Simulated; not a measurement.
Consider the redistribution: `CO[SiH](N)[SiH3]` + `[SiH3][SiH2]O[SiH2]S` → `CO[SiH]([SiH3])S` + `N[SiH2]O[SiH2][SiH3]`.

Computed with an electronic-structure code on PBE0-D4/def2-TZVP structures; ΔE is electronic, products minus reactants. CBS: MP2 limit from def2 TZ/QZ plus the TZ coupled-cluster correction, frozen cores. DFT in def2-TZVPP. B3LYP here is the variant with VWN-RPA as its local correlation; programs differ in this. Each species was taken in one conformer, which may not be the lowest.

Question: Is it downhill or uphill in electronic energy at CCSD(T)/CBS, and by how much? (Estimate.)

Answer: the program gave: Downhill: ΔE = -12.5 kJ/mol.

Question: What do these levels give: B3LYP-D4, ωB97X-V, HF/def2-QZVPP, SCS-MP2/def2-QZVPP, MP2/CBS(def2), CCSD/CBS(def2)? (An estimate is asked.)

Answer: The calculation gave: B3LYP-D4 -13.4, ωB97X-V -12.4, HF/def2-QZVPP -13.7, SCS-MP2/def2-QZVPP -13.2, MP2/CBS(def2) -13.8, CCSD/CBS(def2) -12.5 kJ/mol.

Largest T1 diagnostic among the species: 0.012.

Wall time of a run on species here: PBE0-D4/def2-TZVP vibrational analysis, 10 min. It ran on 4 threads (processor not recorded). Development build of the program.
